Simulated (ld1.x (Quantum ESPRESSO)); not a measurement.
# potassium (K): PAW pseudisation with PBE, scalar-relativistic reference atom.

ld1.x (Quantum ESPRESSO) 7.5 was run on this input:

```
&input
   title='K', zed=19., rel=1, dft='PBE', iswitch=3,
   config='[Ar] 3d1 4s0 4p0',
   nld=3, rlderiv=5.20, eminld=-2.0, emaxld=5.0, deld=0.02
 /
 &inputp
   pseudotype=3, lpaw=.true., tm=.true., lloc=-1, rcloc=4.30,
   nlcc=.true., new_core_ps=.true., rcore=2.75,
   which_augfun='PSQ', rmatch_augfun=2.05,
   file_pseudopw='K.UPF', file_wfcaegen='ae.wfc', file_wfcncgen='nc.wfc', file_beta='beta', file_chi='chi', file_wfcusgen='us.wfc'
 /
6
4S  1  0   0.00   0.00  2.75  3.35  0.0
4S  1  0   0.00   0.25  2.75  3.35  0.0
4P  2  1   0.00   0.00  2.70  3.60  0.0
4P  2  1   0.00   0.45  2.70  3.60  0.0
3D  3  2   1.00   0.00  4.35  4.80  0.0
3D  3  2   0.00   0.80  4.35  4.80  0.0
 &test
   configts(1)='3d1 4s0 4p0'
 /
```

Command:

```bash
ld1.x < K.in > K.out
```

Output (shortened: banner, matrices, multipoles, cross overlaps and the repeated all-electron block are left out):

```
Program LD1 v.7.5
     --------------------------- All-electron run ----------------------------

     K
     scalar relativistic calculation

     atomic number is 19.00
     dft =PBE   lsd =0 sic =0 latt =0  beta=0.20 tr2=1.0E-14
     Exchange-correlation= PBE
                           (   1   4   3   4   0   0   0)
     mesh =1165 r(mesh) = 100.03909 a.u. xmin = -7.00 dx = 0.01250
     1 Ry =  13.60569312 eV, c = 137.03599908

     n l     nl                  e(Ry)          e(Ha)          e(eV)
     1 0     1S 1( 2.00)      -259.0004      -129.5002     -3523.8794
     2 0     2S 1( 2.00)       -26.0868       -13.0434      -354.9292
     2 1     2P 1( 6.00)       -20.7010       -10.3505      -281.6520
     3 0     3S 1( 2.00)        -2.7065        -1.3533       -36.8242
     3 1     3P 1( 6.00)        -1.4920        -0.7460       -20.3004
     3 2     3D 1( 1.00)        -0.0461        -0.0230        -0.6270
     4 0     4S 1( 0.00)        -0.2276        -0.1138        -3.0964
     4 1     4P 1( 0.00)        -0.1095        -0.0548        -1.4900

     final scf error:  9.3E-15 reached in  36 iterations

     Etot =   -1203.994835 Ry,    -601.997417 Ha,  -16381.184246 eV

     Ekin =    1211.215064 Ry,     605.607532 Ha,   16479.420460 eV
     Encl =   -2863.331936 Ry,   -1431.665968 Ha,  -38957.615633 eV
     Eh   =     514.782877 Ry,     257.391438 Ha,    7003.977844 eV
     Exc  =     -66.660839 Ry,     -33.330419 Ha,    -906.966917 eV

     normalization and overlap integrals

     s(1S/1S) =  1.000000  <r> =   0.0810  <r2> =    0.0088  r(max) =   0.0533
     s(2S/2S) =  1.000000  <r> =   0.3876  <r2> =    0.1781  r(max) =   0.3184
     s(2P/2P) =  1.000000  <r> =   0.3505  <r2> =    0.1524  r(max) =   0.2640
     s(3S/3S) =  1.000000  <r> =   1.2691  <r2> =    1.8656  r(max) =   1.0839
     s(3P/3P) =  1.000000  <r> =   1.4341  <r2> =    2.4451  r(max) =   1.1538
     s(3D/3D) =  1.000000  <r> =   8.1420  <r2> =   84.6943  r(max) =   7.7142
     s(4S/4S) =  1.000000  <r> =   4.8428  <r2> =   27.3895  r(max) =   3.8308
     s(4P/4P) =  1.000000  <r> =   7.1827  <r2> =   59.7676  r(max) =   6.0078

     ------------------------ End of All-electron run ------------------------

     --------------------- Generating PAW atomic setup --------------------

      Generating local potential from pseudized AE potential:
      Matching radius rcloc =   4.3000

      Local pseudo, rcloc= 4.287 Estimated cut-off energy=     1.44 Ry

      Computing core charge for nlcc:

       r > 2.77 : true rho core
      Core charge pseudized with two Bessel functions
      Integrated core pseudo-charge :   4.34
      Wfc-us  4S rcutus= 3.339  Estimated cut-off energy=    10.90 Ry
      Wfc-us  4S rcutus= 3.339  Estimated cut-off energy=     4.50 Ry
      Wfc-us  4P rcutus= 3.599  Estimated cut-off energy=     5.37 Ry
      Wfc-us  4P rcutus= 3.599  Estimated cut-off energy=     6.10 Ry
      Wfc-us  3D rcutus= 4.858  Estimated cut-off energy=     4.63 Ry
      Wfc-us  3D rcutus= 4.858  Estimated cut-off energy=     5.14 Ry

     Required augmentation: PSQ   radius:    2.050000

     Q pseudized with Bessel functions
     Expected ecutrho=     106.4632 due to l1=  1   l2=  2

     Estimated PAW energy =  -66.591014 Ryd

     ------------------- End of pseudopotential generation -------------------

     Computing logarithmic derivative in   5.20350

       Warning: n=1, l=0 expected 0 nodes, found 1
       Setting wfc to zero for this iteration
       (This warning will only be printed once per wavefunction)

       Zero norm: self consistency problem; state:  2 (l=  0, j=0.0)
     Computing logarithmic derivative in   5.20350
     Computing the partial wave expansion
     R is outside the sphere for l=    0 j= 0.00
     R is outside the sphere for l=    0 j= 0.00
     R is outside the sphere for l=    1 j= 0.00
     R is outside the sphere for l=    1 j= 0.00
     R is outside the sphere for l=    2 j= 0.00
     R is outside the sphere for l=    2 j= 0.00

     ---------------------- Testing the pseudopotential ----------------------

     K
     scalar relativistic calculation

     atomic number is 19.00   valence charge is  1.00
     dft = SLA  PW   PBX  PBC   lsd =0 sic =0 latt =0  beta=0.20 tr2=1.0E-14
     mesh =1165 r(mesh) = 100.03909 xmin = -7.00 dx = 0.01250

     n l     nl             e AE (Ry)        e PS (Ry)    De AE-PS (Ry)
     3 2     3D   1( 1.00)       -0.04608       -0.04608       -0.00000
     1 0     4S   1( 0.00)       -0.22758       -0.22758        0.00000
     2 1     4P   1( 0.00)       -0.10951       -0.10951        0.00000

     eps = 3.7E-15  iter =  1

     Etot =   -1203.994835 Ry,    -601.997417 Ha,  -16381.184246 eV
     Etotps =   -66.591014 Ry,     -33.295507 Ha,    -906.016902 eV

     Ekin =       0.519136 Ry,       0.259568 Ha,       7.063206 eV
     Encl =      -0.562536 Ry,      -0.281268 Ha,      -7.653692 eV
     Ehrt =       0.113225 Ry,       0.056612 Ha,       1.540501 eV
     Ecxc =     -66.660839 Ry,     -33.330419 Ha,    -906.966917 eV
     (Ecc =      -3.255939 Ry,      -1.627970 Ha,     -44.299312 eV)

     ---------------------- End of pseudopotential test ----------------------
```

The ghost test of this file was not conclusive. Its overlap operator is not positive definite in a basis up to 400 Ry (lowest eigenvalue s -0.02), so the file is unfit for use: the generalised eigenproblem breaks down once the basis is large enough, and its test numbers describe a broken file.

Generation and configuration tests took about 0.78 s on one core of a shared server CPU.

Transferability test of the new file with ld1.x, input:

```
&input
   title='K', zed=19., rel=1, dft='PBE', iswitch=2,
   config='[Ar] 3d1 4s0 4p0'
 /
 &test
   file_pseudo='K.UPF', nconf=5,
   configts(1)='3d1 4s0 4p0',
   configts(2)='3d0 4s1 4p0',
   configts(3)='3d0 4s0.5 4p0',
   configts(4)='3d0 4s0 4p1',
   configts(5)='3d0.5 4s0.5 4p0'
 /
```

```bash
ld1.x < K.test.in > K.test.out
```

Pseudopotential blocks of its output, shortened (energy terms left out; the distinct warnings before each block abridged to one line each):

```
     Warning: n=1, l=0 expected 0 nodes, found 1
     ---------------------- Testing the pseudopotential ----------------------

     n l     nl             e AE (Ry)        e PS (Ry)    De AE-PS (Ry)
     3 2     3D   1( 1.00)       -0.04608       -0.04608       -0.00000
     1 0     4S   1( 0.00)       -0.22758       -0.22758        0.00000
     2 1     4P   1( 0.00)       -0.10951       -0.10951        0.00000

     eps = 3.0E-15  iter =  1

     Etot =   -1203.994835 Ry,    -601.997418 Ha,  -16381.184247 eV
     Etotps =   -66.591014 Ry,     -33.295507 Ha,    -906.016902 eV

     ---------------------- End of pseudopotential test ----------------------
```

The test run then stopped with an error in new_paw_hamiltonian: “negative rho”.
